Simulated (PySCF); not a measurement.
Basis-set dependence of population analyses: `O=C(O)[SiH2][SiH2]P`

Species: CH7O2PSi2.
Numbering: `[O:1]=[C:2]([OH:3])[SiH2:4][SiH2:5][PH2:6]` (hydrogens: H7 on O3; H8, H9 on Si4; H10, H11 on Si5; H12, H13 on P6)

PBE0 throughout (PySCF), one geometry, spherical d and f functions. One conformer (not necessarily the lowest) at the PBE0-D3(BJ)/def2-SVP geometry, without solvent, vibrations or thermal averaging. The first 7 of 10 kinds of atom are listed.

Mulliken charges (e):

```csv
basis,functions,O1,C2,O3,Si4,Si5,P6,H7
STO-3G,49,-0.255,+0.071,-0.256,+0.399,+0.272,+0.141,+0.224
6-31G,80,-0.405,+0.250,-0.526,+0.443,+0.216,-0.126,+0.386
pcSseg-0,80,-0.478,+0.248,-0.576,+0.412,+0.052,-0.346,+0.374
6-31G*,110,-0.419,+0.385,-0.564,+0.254,+0.128,-0.195,+0.424
cc-pVDZ,131,-0.252,+0.109,-0.168,+0.197,+0.047,-0.138,+0.150
def2-SVP,131,-0.257,+0.065,-0.197,+0.261,+0.112,-0.131,+0.181
aug-cc-pVDZ,213,-0.457,+0.556,-0.432,-0.345,-0.646,-0.983,+0.114
"6-311+G(2d,p)",228,-0.416,+0.133,-0.320,+0.330,+0.172,-0.280,+0.294
def2-TZVP,246,-0.318,+0.223,-0.353,+0.091,+0.070,-0.261,+0.316
cc-pVTZ,290,-0.295,+0.190,-0.246,+0.152,+0.079,-0.159,+0.208
IGLO-III,307,-0.451,+0.329,-0.388,+0.465,+0.428,-0.071,+0.293
```

IAO charges (e):

```
        basis  functions      O1      C2      O3     Si4     Si5      P6      H7
       STO-3G         49  -0.268  +0.044  -0.292  +0.439  +0.307  +0.038  +0.266
        6-31G         80  -0.422  +0.268  -0.443  +0.313  +0.177  -0.120  +0.359
     pcSseg-0         80  -0.417  +0.262  -0.427  +0.286  +0.128  -0.131  +0.352
       6-31G*        110  -0.448  +0.304  -0.462  +0.387  +0.262  -0.087  +0.361
      cc-pVDZ        131  -0.442  +0.303  -0.460  +0.377  +0.262  -0.097  +0.361
     def2-SVP        131  -0.442  +0.297  -0.456  +0.387  +0.266  -0.090  +0.361
  aug-cc-pVDZ        213  -0.458  +0.315  -0.478  +0.381  +0.267  -0.106  +0.371
6-311+G(2d,p)        228  -0.460  +0.310  -0.479  +0.404  +0.281  -0.093  +0.371
    def2-TZVP        246  -0.460  +0.311  -0.478  +0.409  +0.286  -0.093  +0.370
      cc-pVTZ        290  -0.457  +0.313  -0.477  +0.398  +0.278  -0.099  +0.370
     IGLO-III        307  -0.460  +0.310  -0.480  +0.408  +0.283  -0.089  +0.372
```

Hirshfeld charges (e):

```tsv
basis	functions	O1	C2	O3	Si4	Si5	P6	H7
STO-3G	49	-0.219	+0.070	-0.137	+0.267	+0.217	+0.068	+0.142
6-31G	80	-0.253	+0.124	-0.171	+0.215	+0.158	-0.026	+0.185
pcSseg-0	80	-0.252	+0.116	-0.173	+0.235	+0.178	-0.022	+0.182
6-31G*	110	-0.252	+0.123	-0.164	+0.216	+0.163	-0.027	+0.187
cc-pVDZ	131	-0.242	+0.116	-0.160	+0.228	+0.177	-0.011	+0.181
def2-SVP	131	-0.251	+0.124	-0.167	+0.234	+0.182	-0.008	+0.184
aug-cc-pVDZ	213	-0.249	+0.116	-0.173	+0.236	+0.179	-0.013	+0.182
6-311+G(2d,p)	228	-0.252	+0.114	-0.173	+0.239	+0.179	-0.010	+0.184
def2-TZVP	246	-0.251	+0.118	-0.173	+0.234	+0.178	-0.014	+0.185
cc-pVTZ	290	-0.247	+0.120	-0.170	+0.232	+0.178	-0.015	+0.183
IGLO-III	307	-0.255	+0.117	-0.176	+0.239	+0.182	-0.006	+0.182
```

**Question.** Which scheme is steadiest as the basis changes?

**Answer.** Largest range over the bases for any column: Hirshfeld 0.10 e, IAO 0.27 e, Mulliken 1.12 e. Hirshfeld charges move least and Mulliken charges most, counted in e. Without the minimal STO-3G basis the ranges are Hirshfeld 0.02, IAO 0.16, Mulliken 1.07 e.

**Question.** How much do the charges still move between the two largest bases, cc-pVTZ and IGLO-III?

**Answer.** At most, over all atoms: Mulliken 0.350 e, IAO 0.011 e, Hirshfeld 0.008 e.

**Question.** What do the same runs give for the total energy, the frontier levels and the dipole moment?

**Answer.** 
```json
{"basis": "STO-3G", "energy (Eh)": "-1099.4255", "HOMO (eV)": "-3.92", "LUMO (eV)": "3.74", "μ (D)": "0.61"}
{"basis": "6-31G", "energy (Eh)": "-1112.3091", "HOMO (eV)": "-7.37", "LUMO (eV)": "-0.70", "μ (D)": "1.35"}
{"basis": "pcSseg-0", "energy (Eh)": "-1110.9537", "HOMO (eV)": "-7.52", "LUMO (eV)": "-0.91", "μ (D)": "1.51"}
{"basis": "6-31G*", "energy (Eh)": "-1112.4660", "HOMO (eV)": "-7.48", "LUMO (eV)": "-0.60", "μ (D)": "1.13"}
{"basis": "cc-pVDZ", "energy (Eh)": "-1112.5437", "HOMO (eV)": "-7.48", "LUMO (eV)": "-0.66", "μ (D)": "1.03"}
{"basis": "def2-SVP", "energy (Eh)": "-1112.1006", "HOMO (eV)": "-7.52", "LUMO (eV)": "-0.78", "μ (D)": "1.07"}
{"basis": "aug-cc-pVDZ", "energy (Eh)": "-1112.5652", "HOMO (eV)": "-7.58", "LUMO (eV)": "-0.99", "μ (D)": "0.98"}
{"basis": "6-311+G(2d,p)", "energy (Eh)": "-1112.6246", "HOMO (eV)": "-7.60", "LUMO (eV)": "-1.04", "μ (D)": "0.97"}
{"basis": "def2-TZVP", "energy (Eh)": "-1112.6430", "HOMO (eV)": "-7.58", "LUMO (eV)": "-0.97", "μ (D)": "0.96"}
{"basis": "cc-pVTZ", "energy (Eh)": "-1112.6438", "HOMO (eV)": "-7.57", "LUMO (eV)": "-0.90", "μ (D)": "0.99"}
{"basis": "IGLO-III", "energy (Eh)": "-1112.6451", "HOMO (eV)": "-7.56", "LUMO (eV)": "-1.00", "μ (D)": "0.91"}
```

The dipole is fixed by the density alone, so its range of 0.90 D shows that the density itself changes with the basis, not only its division among atoms.

Time and hardware: 11 timed runs behind this (inputs of 13 atoms) took 4.3 to 57 s of wall time each (median 17 s), on one thread of Arm Neoverse V2. Of these: PBE0/STO-3G NMR shielding, 4.3 s; PBE0/6-31G NMR shielding, 8.6 s; PBE0/def2-SVP NMR shielding, 12 s; PBE0/aug-cc-pVDZ NMR shielding, 32 s; PBE0/def2-TZVP NMR shielding, 48 s; PBE0/cc-pVTZ NMR shielding, 57 s. This isn't a like-for-like benchmark. The hosts were shared with other jobs.
